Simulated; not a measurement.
Species: As4+. Configuration: [Ar] 3d9.75 4s1 4f0.25 (fractional occupations, a model configuration).

Method: scalar-relativistic Kohn-Sham, revPBE, spin-polarised, spherical densities, finite nucleus; open shells are filled with parallel spins first; Fermi nuclear charge, rms radius 4.0968 fm; computed with a radial shooting solver on a logarithmic mesh with Libxc functionals.

Energy parts (hartree):
total: -2256.42014
kinetic: 2300.01567
electron-nucleus: -5380.16590
Hartree: 906.02226
exchange-correlation: -82.29217

Orbitals (lengths in bohr, moments of r in powers of bohr; <r^-3> diverges for s and p1/2; r(90%) holds 90 % of the orbital's charge):
orbital	occ.	eigenvalue (hartree)	<1/r>	<r^2>	<r^-3>	r(90%)
1s up	1	-432.8005	33.47	0.002786	-	0.0813
1s down	1	-432.7967	33.47	0.002786	-	0.0813
2s up	1	-56.71147	7.370	0.04846	-	0.314
2s down	1	-56.70144	7.371	0.04846	-	0.313
2p up	3	-49.97677	7.221	0.03845	1107	0.289
2p down	3	-49.96851	7.221	0.03844	1107	0.289
3s up	1	-9.03047	2.391	0.4097	-	0.890
3s down	1	-9.01138	2.392	0.4091	-	0.889
3p up	3	-6.94384	2.241	0.4425	154.4	0.940
3p down	3	-6.92357	2.242	0.4412	154.5	0.939
3d up	5	-3.50955	1.937	0.5445	17.39	1.10
3d down	4.75	-3.48459	1.943	0.5383	17.48	1.09
4s up	1	-2.19842	0.8036	3.074	-	2.40
4s down	0	-2.12674	0.8042	3.070	-	2.39
4p up	0	-1.72985	0.7052	3.925	18.05	2.72
4p down	0	-1.65816	0.7056	3.907	18.03	2.71
5s up	0	-0.96394	0.3880	13.36	-	4.88
4f up	0.25	-0.64038	0.3183	14.67	0.05512	5.33

The highest occupied level is 4f up at -17.426 eV. The configuration is held as typed, so some empty levels lie below it. Spin moment in Bohr magnetons: 1.5. Summed over all electrons, <r^2> = 15.82 bohr^2, which gives a Langevin (diamagnetic) susceptibility term of -12.5 x 10^-6 cm^3/mol.

The calculation behind this needed 0.14 s of wall time on one thread (processor not recorded).
